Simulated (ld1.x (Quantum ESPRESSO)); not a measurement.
**Am: PAW pseudisation with PBE, fully relativistic reference atom.**

Am (Z = 95), PAW, made with ld1.x (Quantum ESPRESSO) 7.5 (PBE, fully relativistic). Core [Xe] 4f14 5d10 5f6, reference 6s2 6p6 6d1 7s1.75 7p0 (charge +0.25). Waves: 6s (bound): rcut 1.75, rcutus 1.90 bohr; 7s (bound): rcut 1.75, rcutus 1.90 bohr; 6p (bound): rcut 2.30, rcutus 2.75 bohr; 7p (bound, empty): rcut 2.30, rcutus 2.75 bohr; 6d (bound): rcut 3.10, rcutus 3.60 bohr; 6d channel at 1.9 Ry: rcut 3.10, rcutus 3.60 bohr. Local part: all-electron potential smoothed inside 1.45 bohr (lloc = -1). Core correction: Bessel-smoothed model core, default radius (core density twice the valence density). Augmentation charge: PSQ, inside the norm-conserving radii.

Open shells are filled in proportion to 2j + 1 (rel_dist='average').

Question: Is a potential produced?

Answer: No. ld1.x (Quantum ESPRESSO) 7.5 stopped with "new_paw_hamiltonian: negative rho": the spherical valence density built from the smooth waves and the augmentation charge turned negative at some radius.

The calculation behind this lasted 0.86 s of wall time on one thread (processor not recorded).
